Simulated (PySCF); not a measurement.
Someone meant to run CAMB3LYP/6-31G* (PySCF) on formic acid (CH2O2), singlet, geometry from GFN2-xTB.

Here is a job for PySCF.
```python
from pyscf import gto, scf, dft

mol = gto.Mole()
mol.atom = '''
    O    -1.01613456   -0.43506422    0.00008010
    C    -0.00172708    0.41293984   -0.00731108
    O     1.15287091    0.11408067    0.00661676
    H    -0.69904529   -1.35443854    0.01870322
    H    -0.38448302    1.44466792   -0.02841162
'''
mol.basis = '6-31g*'
mol.verbose = 3
mol.build()

mf = dft.RKS(mol)
mf.xc = 'camb3lyp'
mf.omega = 0
mf.kernel()
```

Output, abridged:

```
converged SCF energy = -198.168473163861
```

Problem. Why isn't this the intended calculation, and what should change?

Solution. mf.omega = 0 was set on a range-separated functional. The run ends without an error, but with the wrong result: -198.16847 Eh against -189.68037 Eh for the correct input (-8.49 Eh). Mend: drop the line.
```diff
 mf.xc = 'camb3lyp'
-mf.omega = 0
 mf.kernel()
```
